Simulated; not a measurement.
Values are calculated unless marked as measured or tabulated.
The nitrogen ion N2+, 5 electrons, occupied as 2s2 2p3 (not the ground configuration).

Level of theory: Dirac Kohn-Sham, AM05, spin-unpolarised, spherical densities, finite nucleus; open shells fill j = l - 1/2 first; Fermi nuclear charge, rms radius 2.5582 fm (a radial shooting solver on a logarithmic mesh with Libxc functionals).

Energy parts (Ry):
total: -41.62676
kinetic: 41.32051
electron-nucleus: -100.53831
Hartree: 23.83800
exchange-correlation: -6.24696

Orbitals (lengths in bohr, moments of r in powers of bohr; <r^-3> diverges for s and p1/2):
orbital,occ.,eigenvalue (Ry),<r^-3>
1s1/2,0,-38.40134,-
2s1/2,2,-4.33112,-
2p1/2,2,-3.66842,-
2p3/2,1,-3.66361,9.006

The highest occupied level is 2p3/2 at -49.846 eV. The configuration is held as typed, so some empty levels lie below it. The density falls to 0.001 e/bohr^3 at r = 2.53 bohr.

Cost: the calculation behind this took 0.04 s on one thread of Arm Neoverse V2. The host was shared, so the time is rough.
